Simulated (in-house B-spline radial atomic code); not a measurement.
Radial electron density of Bk⁴⁺, [Rn] 5f7. Computed with a radial B-spline atomic code at the basis-set limit: scalar-relativistic (X2C) LDA PW92, spin-polarised, spherical fractional occupations, Fermi nucleus of rms radius 5.81532 fm.

One-electron X2C: radii and densities carry no picture-change correction, so inner-shell <1/r> comes out high (for 1s by about 2 % at Z = 33, 5 % at 54, 10 % at 75, 30 % at 118) and <r> low.

Columns: r (bohr), 4πr²n(r) (electrons per bohr), bar.

```
0.000206     8.82 ##
0.000256    11.47 ###
0.000318    14.77 ###
0.000395    18.88 ####
0.000491       24 #####
 0.00061    30.28 #######
0.000758    37.95 #########
0.000942     47.2 ###########
 0.00117    58.14 #############
 0.00145    70.69 ################
 0.00181    85.33 ###################
 0.00224    100.6 #######################
 0.00279    116.8 ##########################
 0.00346    131.8 ##############################
  0.0043    144.6 #################################
 0.00535    152.8 ###################################
 0.00664    154.8 ###################################
 0.00826    149.9 ##################################
  0.0103    139.5 ################################
  0.0127    128.8 #############################
  0.0158    123.8 ############################
  0.0197      132 ##############################
  0.0244    153.6 ###################################
  0.0304    180.4 #########################################
  0.0377      194 ############################################
  0.0469    183.6 ##########################################
  0.0582    160.3 ####################################
  0.0723    152.7 ###################################
  0.0899    172.8 #######################################
   0.112    187.9 ###########################################
   0.139    162.6 #####################################
   0.172    124.5 ############################
   0.214    122.9 ############################
   0.266    138.6 ###############################
   0.331    115.9 ##########################
   0.411    70.68 ################
    0.51    49.23 ###########
   0.634    45.81 ##########
   0.788     36.6 ########
   0.978    24.43 ######
    1.22    16.42 ####
    1.51    10.76 ##
    1.88    5.372 #
    2.33    1.836 
     2.9    0.372 
     3.6  0.04222 
    4.47 0.002343 
    5.55 5.612e-05
```

On this grid the curve has 4 maxima, near 0.00664, 0.0377, 0.112, 0.266 bohr.

The 5f up radial function P(r) = rR(r), positive near the nucleus:

| r (bohr) | P |
| --- | --- |
| 0.0158 | 0.001024 |
| 0.0244 | 0.004479 |
| 0.0377 | 0.01802 |
| 0.0582 | 0.06337 |
| 0.0899 | 0.183 |
| 0.139 | 0.3948 |
| 0.214 | 0.5379 |
| 0.331 | 0.2582 |
| 0.51 | -0.4714 |
| 0.788 | -1.005 |
| 1.22 | -0.8663 |
| 1.88 | -0.4195 |
| 2.9 | -0.1065 |
| 4.47 | -0.01013 |

Run time: the run behind this took 0.39 s of wall time on one thread (processor not recorded).
